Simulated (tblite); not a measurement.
Species: C6H12FGeN.
SMILES with atom numbers: `[CH3:1][CH2:2][C@@H:3]([F:4])[C@@H:5]([CH3:6])[GeH2:7][C:8]#[N:9]` (hydrogens: H10, H11, H12 on C1; H13, H14 on C2; H15 on C3; H16 on C5; H17, H18, H19 on C6; H20, H21 on Ge7)

Computed with GFN2-xTB (tblite), gas phase: L-BFGS steps from a force-field or distance-geometry start until the largest atomic force falls under 0.01 eV/Å.

The end geometry, which sets the zero of energy:
```
atom  x, y, z in Å
C1      2.9050    0.9944    0.0367
C2      1.4652    0.8483   -0.4414
C3      0.7772   -0.3563    0.1837
F4      0.7998   -0.2029    1.5773
C5     -0.6880   -0.4945   -0.2122
C6     -1.1450   -1.9492   -0.2213
Ge7    -1.7389    0.5455    1.1350
C8     -3.5251    0.7416    0.4542
N9     -4.5881    0.8473    0.0419
H10     2.9337    1.0929    1.1189
H11     3.3621    1.8767   -0.4034
H12     3.4922    0.1234   -0.2469
H13     1.4403    0.7286   -1.5260
H14     0.8960    1.7451   -0.1810
H15     1.3451   -1.2740   -0.0122
H16    -0.8279   -0.0721   -1.2106
H17    -0.5941   -2.5255   -0.9638
H18    -2.2070   -2.0115   -0.4577
H19    -0.9854   -2.4019    0.7565
H20    -1.8890   -0.1803    2.4352
H21    -1.2370    1.9413    1.3649
```

Problem. These geometries come from the run, each turned onto the end geometry. Order them by energy, lowest first.
A.
```
atom  x, y, z in Å
C1      2.9632    0.9268    0.0297
C2      1.5043    0.8583   -0.4061
C3      0.7760   -0.3294    0.2063
F4      0.7857   -0.1802    1.5989
C5     -0.6857   -0.4300   -0.2149
C6     -1.1754   -1.8738   -0.2523
Ge7    -1.7640    0.6004    1.1157
C8     -3.5798    0.5512    0.4888
N9     -4.6592    0.4696    0.1152
H10     3.0306    1.0393    1.1084
H11     3.4559    1.7744   -0.4394
H12     3.4918    0.0201   -0.2578
H13     1.4475    0.7689   -1.4924
H14     0.9827    1.7726   -0.1078
H15     1.3222   -1.2614    0.0140
H16    -0.7959    0.0115   -1.2093
H17    -0.6285   -2.4524   -0.9954
H18    -2.2352   -1.9084   -0.5038
H19    -1.0409   -2.3425    0.7219
H20    -1.8226   -0.0452    2.4643
H21    -1.3816    2.0472    1.2438
```
B.
```
atom  x, y, z in Å
C1      2.9485    0.9527    0.0260
C2      1.5043    0.8261   -0.4440
C3      0.7752   -0.3282    0.2267
F4      0.7834   -0.1070    1.6115
C5     -0.6868   -0.4436   -0.1942
C6     -1.1617   -1.8908   -0.2723
Ge7    -1.7659    0.5614    1.1547
C8     -3.5727    0.6078    0.5009
N9     -4.6461    0.6189    0.1033
H10     2.9824    1.1118    1.1008
H11     3.4311    1.7953   -0.4628
H12     3.5079    0.0495   -0.2099
H13     1.4758    0.6613   -1.5223
H14     0.9601    1.7471   -0.2208
H15     1.3205   -1.2690    0.0865
H16    -0.8078    0.0166   -1.1787
H17    -0.6119   -2.4399   -1.0362
H18    -2.2221   -1.9242   -0.5240
H19    -1.0215   -2.3920    0.6846
H20    -1.8446   -0.1333    2.4756
H21    -1.3572    1.9965    1.3224
```
C.
```
atom  x, y, z in Å
C1      2.9542    0.9050    0.0343
C2      1.4511    0.9329   -0.2129
C3      0.7892   -0.3919    0.1400
F4      0.8161   -0.5347    1.5272
C5     -0.6724   -0.4764   -0.2730
C6     -1.1905   -1.9069   -0.1518
Ge7    -1.7226    0.7150    0.9379
C8     -3.5674    0.5149    0.4399
N9     -4.6572    0.3770    0.1164
H10     3.1605    0.6400    1.0686
H11     3.3879    1.8812   -0.1650
H12     3.4368    0.1770   -0.6149
H13     1.2442    1.1587   -1.2609
H14     0.9945    1.7094    0.4078
H15     1.3641   -1.2397   -0.2552
H16    -0.7607   -0.1500   -1.3126
H17    -0.6413   -2.5775   -0.8127
H18    -2.2476   -1.9553   -0.4131
H19    -1.0717   -2.2616    0.8717
H20    -1.6319    0.3117    2.3739
H21    -1.4443    2.1880    0.7824
```
D.
```
atom  x, y, z in Å
C1      2.9640    0.9253    0.0457
C2      1.4458    0.9463   -0.1736
C3      0.8111   -0.4116    0.1517
F4      0.9597   -0.6769    1.5086
C5     -0.6768   -0.4911   -0.2260
C6     -1.2089   -1.9254   -0.1166
Ge7    -1.7710    0.7072    0.9005
C8     -3.6316    0.5270    0.3898
N9     -4.6894    0.4195    0.0994
H10     3.1867    0.7040    1.0995
H11     3.3741    1.9091   -0.2103
H12     3.4259    0.1635   -0.5981
H13     1.2366    1.1966   -1.2244
H14     1.0117    1.7303    0.4609
H15     1.3566   -1.1960   -0.3984
H16    -0.7933   -0.1610   -1.2680
H17    -0.6177   -2.5885   -0.7614
H18    -2.2584   -1.9698   -0.4446
H19    -1.1412   -2.2742    0.9246
H20    -1.6192    0.3085    2.3729
H21    -1.3735    2.1739    0.6956
```
E.
```
atom  x, y, z in Å
C1      2.9696    0.8872    0.0329
C2      1.5019    0.8957   -0.3775
C3      0.7722   -0.3168    0.1831
F4      0.7970   -0.2274    1.5794
C5     -0.6930   -0.4212   -0.2200
C6     -1.1755   -1.8683   -0.2273
Ge7    -1.7685    0.6338    1.0924
C8     -3.5827    0.4875    0.4871
N9     -4.6530    0.3665    0.0987
H10     3.0526    0.8803    1.1165
H11     3.4773    1.7657   -0.3544
H12     3.4660    0.0003   -0.3545
H13     1.4145    0.8855   -1.4652
H14     1.0137    1.7974    0.0015
H15     1.3210   -1.2346   -0.0586
H16    -0.8123   -0.0032   -1.2227
H17    -0.6235   -2.4541   -0.9608
H18    -2.2359   -1.9148   -0.4747
H19    -1.0326   -2.3186    0.7541
H20    -1.7613    0.0709    2.4769
H21    -1.4566    2.1052    1.1208
```

Solution. B (0.005 eV), A (0.009 eV), E (0.016 eV), C (0.034 eV), D (0.274 eV).

In the order of the answer:

```
step  E above end (eV)  largest force (eV/Å)  rms force component (eV/Å)  rms distance from end (Å)  rms bond change (Å)  bond most changed (Å)
 107             0.005                  0.04                       0.011                      0.103                0.001         Ge7–H20 -0.002
  93             0.009                  0.04                       0.010                      0.137                0.001           C3–F4 -0.002
  77             0.016                  0.04                       0.016                      0.195                0.001          Ge7–C8 -0.003
  30             0.034                  0.05                       0.015                      0.350                0.002           C3–F4 -0.007
   1             0.274                  6.46                       1.145                      0.377                0.018           C8≡N9 -0.043
```

The cost below is that of the whole relaxation. On one thread of an Arm Neoverse V1, no GPU (shared host), this took 1.4 s.
